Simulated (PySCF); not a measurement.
C₂H₁₀BNO, neutral, multiplicity 1. Atoms are numbered in the order given.

```xyz
15

B     -0.1567     0.0425     0.0922
C     -0.0730     1.6515    -0.0705
H      0.9294     2.0828     0.1481
H     -0.7812     2.1294     0.6390
H     -0.3742     1.9947    -1.0857
C      0.3166    -0.5553     1.5244
H      1.3351    -0.2307     1.8323
H      0.3066    -1.6704     1.5674
H     -0.3699    -0.2054     2.3253
O     -1.3887    -0.4947    -0.4452
H     -1.6636    -1.2729     0.0665
N      1.0355    -0.5299    -1.0353
H      1.1045    -1.5574    -1.0166
H      1.9736    -0.1372    -0.8754
H      0.7230    -0.2551    -1.9774
```

Geometry optimised at PBE-D3(BJ)/def2-SVP. The structure was generated by enumeration; whether it is a known compound was not checked. The values are those of a single conformer.

Level of theory: PBE-D3(BJ)/def2-SVP (PySCF).

No scaling factor is applied to the harmonic values.

### Question
List the normal modes with their intensities. (The exact figures need the calculation; the answer reports its results.)

### Answer

```tsv
mode	ν (cm⁻¹)	IR (km/mol)	moving atoms (share of kinetic energy)
1	156	0.3	H 99 %
2	191	0.2	H 98 %
3	207	0.6	H 96 %
4	231	4.4	H 36 %, C 26 %, O 24 %, N 12 %
5	251	7.3	H 40 %, C 27 %, N 20 %, O 12 %
6	299	26.5	H 54 %, N 16 %, O 14 %, C 13 %
7	312	10.3	H 45 %, O 18 %, C 17 %, N 11 %, B 9 %
8	350	6.4	H 39 %, O 20 %, C 18 %, N 17 %
9	388	15.7	H 68 %, C 11 %, O 9 %
10	449	57.0	B 37 %, H 34 %, N 17 %
11	657	5.9	H 80 %, N 11 %, C 9 %
12	664	3.8	H 45 %, C 42 %
13	751	13.2	H 54 %, O 15 %, C 13 %, N 12 %
14	755	6.4	H 63 %, C 25 %
15	807	6.6	H 72 %, C 22 %
16	835	5.4	H 55 %, C 23 %, O 20 %
17	922	130.5	H 56 %, B 23 %, C 17 %
18	955	88.8	H 58 %, B 26 %, C 11 %
19	1153	177.9	B 53 %, H 31 %, O 11 %
20	1177	33.4	B 46 %, H 44 %
21	1189	135.9	H 83 %, N 16 %
22	1272	52.9	H 68 %, C 25 %
23	1277	73.0	H 58 %, C 26 %, B 15 %
24	1388	0.5	H 96 %
25	1399	0.3	H 95 %
26	1404	0.5	H 96 %
27	1411	0.3	H 95 %
28	1556	16.7	H 95 %
29	1566	20.3	H 95 %
30	2926	40.9	H 96 %
31	2940	17.3	H 97 %
32	3004	41.7	H 91 %, C 9 %
33	3016	47.8	H 91 %, C 9 %
34	3033	16.6	H 91 %, C 9 %
35	3041	33.7	H 91 %, C 9 %
36	3359	0.8	H 98 %
37	3491	16.8	H 92 %, N 8 %
38	3499	18.9	H 92 %, N 8 %
39	3758	12.9	H 94 %
```
